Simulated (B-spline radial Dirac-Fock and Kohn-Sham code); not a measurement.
**How the levels of dubnium move as electrons are removed**

Level of theory: Dirac-Fock (average of configuration) total-energy differences with a finite nucleus, the Breit interaction including its frequency dependence, and self-energy and vacuum-polarisation corrections; a radial atomic solver. Each ion is free and in its tabulated ground configuration. The model has no electron correlation.

Reference: Db⁶²⁺, [Kr] 4d7, with 2p1/2 34485.0 eV, 2p3/2 27003.9 eV, 3s 11969.9 eV, 4s 5481.9 eV, 4p3/2 4660.2 eV, Kα1 (K-L3) 137348.5 eV, Kβ1 (K-M3) 154679.2 eV, Lα1 (L3-M5) 18346.9 eV. Shifts from it, in eV (a dash: the subshell is empty, belongs to an open shell averaged over j, or its hole state is left out as unreliable):

```tsv
ion	configuration	2p1/2	2p3/2	3s	4s	4p3/2	Kα1	Kβ1	Lα1
Db⁶³⁺	[Kr] 4d6	+125.5	+124.0	+111.6	+89.6	+84.6	+2.57	+17.04	+12.65
Db⁶⁴⁺	[Kr] 4d5	?	?	?	?	?	?	?	?
Db⁶⁵⁺	[Kr] 4d4	+380.2	+375.4	+337.5	+270.4	+255.6	+7.96	+52.26	+38.77
Db⁶⁶⁺	[Kr] 4d3	+509.4	+502.8	+451.7	+361.7	+341.9	+10.79	+70.45	+52.22
```

Problem. Give the missing shifts for Db⁶⁴⁺.

Solution. 2p1/2 +252.3, 2p3/2 +249.1, 3s +224.1, 4s +179.7, 4p3/2 +169.8, Kα1 +5.22, Kβ1 +34.45, Lα1 +25.58 (eV).

Over this range L2 (2p1/2) moves by +509.4 eV and Kα1 by +10.8 eV: a line is a difference of two levels that shift in the same direction.

Values without a named source are computed, but for edge energies of neutral atoms, which are taken from tables.
